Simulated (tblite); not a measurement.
Species: C6H11FGeO2.
SMILES with atom numbers: `[CH3:1][CH2:2][O:3]/[C:4](=[CH:5]/[C:6]([CH3:7])=[O:8])[GeH2:9][F:10]` (hydrogens: H11, H12, H13 on C1; H14, H15 on C2; H16 on C5; H17, H18, H19 on C7; H20, H21 on Ge9)

Computed with GFN2-xTB (tblite), gas phase: L-BFGS steps from a force-field or distance-geometry start until the largest atomic force falls under 0.01 eV/Å.

Step 59: E = -905.3942 eV
```
atom  x, y, z in Å  |  force x, y, z in eV/Å
C1      3.4329    0.8608    0.1031    0.026   0.008  -0.010
C2      1.9965    0.9464   -0.3907    0.031  -0.005   0.004
O3      1.4254   -0.3550   -0.2986    0.006  -0.013  -0.040
C4      0.1110   -0.5170   -0.3617   -0.024  -0.003   0.034
C5     -0.8523    0.4123   -0.4970   -0.022   0.005   0.067
C6     -2.2169   -0.0692   -0.4318   -0.038  -0.027  -0.008
C7     -3.3275    0.9398   -0.3274    0.001   0.034  -0.027
O8     -2.4668   -1.2667   -0.4302   -0.015  -0.014   0.016
Ge9    -0.2964   -2.4538   -0.0500   -0.059  -0.075  -0.079
F10    -0.9502   -2.5073    1.5687    0.009  -0.005   0.070
H11     3.9648    1.7757   -0.1429   -0.018   0.009   0.028
H12     3.9382    0.0225   -0.3714   -0.039   0.026  -0.006
H13     3.4563    0.7144    1.1807   -0.011  -0.023  -0.051
H14     1.4200    1.6512    0.2203    0.015  -0.016  -0.010
H15     1.9638    1.2758   -1.4384   -0.020  -0.013   0.029
H16    -0.6731    1.4716   -0.6035   -0.025   0.007   0.023
H17    -3.0575    1.8860   -0.7825    0.009   0.064  -0.048
H18    -4.2331    0.5440   -0.7794    0.006  -0.014  -0.038
H19    -3.5432    1.1110    0.7269    0.072  -0.013   0.022
H20     1.0720   -3.0711    0.1973    0.018   0.031   0.018
H21    -1.1727   -3.3545   -0.8738    0.078   0.037   0.003
```

Step 60: E = -905.3957 eV
```
atom  x, y, z in Å  |  force x, y, z in eV/Å
C1      3.4334    0.8603    0.1028   -0.001   0.017  -0.008
C2      1.9969    0.9462   -0.3908    0.013  -0.007   0.008
O3      1.4245   -0.3555   -0.2995    0.013   0.009  -0.038
C4      0.1099   -0.5164   -0.3604   -0.012  -0.006   0.022
C5     -0.8531    0.4130   -0.4947   -0.016   0.004   0.070
C6     -2.2175   -0.0685   -0.4324   -0.029  -0.039  -0.028
C7     -3.3273    0.9406   -0.3298    0.002   0.030  -0.020
O8     -2.4668   -1.2663   -0.4338   -0.020  -0.013   0.021
Ge9    -0.2983   -2.4543   -0.0520   -0.029  -0.066  -0.016
F10    -0.9489   -2.5104    1.5706    0.015   0.002   0.044
H11     3.9629    1.7776   -0.1368   -0.009   0.027   0.022
H12     3.9392    0.0275   -0.3784   -0.017  -0.005  -0.012
H13     3.4577    0.7071    1.1795   -0.015  -0.028  -0.052
H14     1.4211    1.6512    0.2206    0.012  -0.021  -0.005
H15     1.9633    1.2777   -1.4382   -0.015  -0.025   0.037
H16    -0.6742    1.4724   -0.5995   -0.022   0.014   0.022
H17    -3.0574    1.8864   -0.7862    0.006   0.056  -0.044
H18    -4.2336    0.5439   -0.7792    0.001  -0.011  -0.039
H19    -3.5391    1.1115    0.7251    0.059   0.001   0.028
H20     1.0734   -3.0674    0.1973    0.002   0.033   0.008
H21    -1.1748   -3.3599   -0.8665    0.063   0.027  -0.018
```

Step 61: E = -905.3979 eV
```
atom  x, y, z in Å  |  force x, y, z in eV/Å
C1      3.4344    0.8588    0.1017   -0.019   0.030  -0.044
C2      1.9979    0.9447   -0.3907   -0.031   0.014   0.017
O3      1.4226   -0.3564   -0.3015    0.009   0.008  -0.036
C4      0.1071   -0.5158   -0.3575    0.018  -0.012   0.003
C5     -0.8552    0.4146   -0.4874   -0.010   0.002   0.061
C6     -2.2200   -0.0668   -0.4342   -0.003  -0.046  -0.047
C7     -3.3283    0.9439   -0.3352    0.002   0.015  -0.013
O8     -2.4690   -1.2648   -0.4433   -0.025  -0.010   0.026
Ge9    -0.2997   -2.4571   -0.0554    0.033  -0.011   0.107
F10    -0.9446   -2.5144    1.5747    0.027   0.013  -0.006
H11     3.9569    1.7841   -0.1217   -0.004   0.032   0.017
H12     3.9434    0.0396   -0.3965    0.011  -0.033  -0.013
H13     3.4608    0.6874    1.1745   -0.019  -0.038  -0.022
H14     1.4233    1.6491    0.2225    0.008  -0.021   0.003
H15     1.9622    1.2808   -1.4368   -0.009  -0.040   0.042
H16    -0.6752    1.4742   -0.5878   -0.025   0.013   0.023
H17    -3.0587    1.8882   -0.7968   -0.006   0.025  -0.029
H18    -4.2360    0.5434   -0.7790    0.006   0.007  -0.035
H19    -3.5330    1.1168    0.7208    0.042   0.019   0.024
H20     1.0779   -3.0608    0.1971   -0.022   0.035  -0.009
H21    -1.1756   -3.3726   -0.8498    0.016  -0.001  -0.069
```

**Question.** Estimate the geometry and energy of step 62. (The exact step hangs on the optimiser's Hessian estimate; all steps are aligned on step 61, rigid shifts and turns removed.)

**Answer.** E = -905.3993 eV, largest force 0.144 eV/Å
```
atom  x, y, z in Å  |  force x, y, z in eV/Å
C1      3.4347    0.8578    0.0999   -0.022   0.011  -0.024
C2      1.9976    0.9435   -0.3899   -0.032  -0.005   0.008
O3      1.4208   -0.3582   -0.3041    0.017   0.030  -0.027
C4      0.1047   -0.5158   -0.3555    0.024  -0.009  -0.011
C5     -0.8570    0.4160   -0.4811    0.002  -0.013   0.051
C6     -2.2222   -0.0654   -0.4363    0.008  -0.042  -0.041
C7     -3.3297    0.9469   -0.3392    0.008   0.004  -0.007
O8     -2.4712   -1.2633   -0.4510   -0.026  -0.008   0.027
Ge9    -0.2986   -2.4593   -0.0552    0.043   0.021   0.136
F10    -0.9395   -2.5156    1.5775    0.025   0.017  -0.013
H11     3.9512    1.7895   -0.1092   -0.001   0.036   0.013
H12     3.9477    0.0495   -0.4118    0.013  -0.033  -0.010
H13     3.4636    0.6697    1.1705   -0.023  -0.035  -0.040
H14     1.4239    1.6463    0.2244   -0.004  -0.010   0.023
H15     1.9618    1.2830   -1.4348   -0.014  -0.044   0.032
H16    -0.6758    1.4760   -0.5782   -0.028   0.004   0.024
H17    -3.0604    1.8894   -0.8060   -0.012   0.005  -0.018
H18    -4.2385    0.5439   -0.7787    0.006   0.015  -0.033
H19    -3.5296    1.1232    0.7174    0.038   0.026   0.011
H20     1.0812   -3.0571    0.1967   -0.017   0.032  -0.012
H21    -1.1737   -3.3831   -0.8378   -0.006  -0.004  -0.088
```

The energy changes by -0.0014 eV. The first-order estimate −F·Δx gives -0.0017 eV and the mean of the old and new forces, exact on a quadratic surface, -0.0014 eV. The step makes an angle of 79° with the force vector and moves no atom by more than 0.019 Å.

The cost below is that of the whole relaxation. Hardware: Arm Neoverse N1, one thread, shared host with 64 logical CPUs at a one-minute load of 61. Cost: 2.2 s wall.
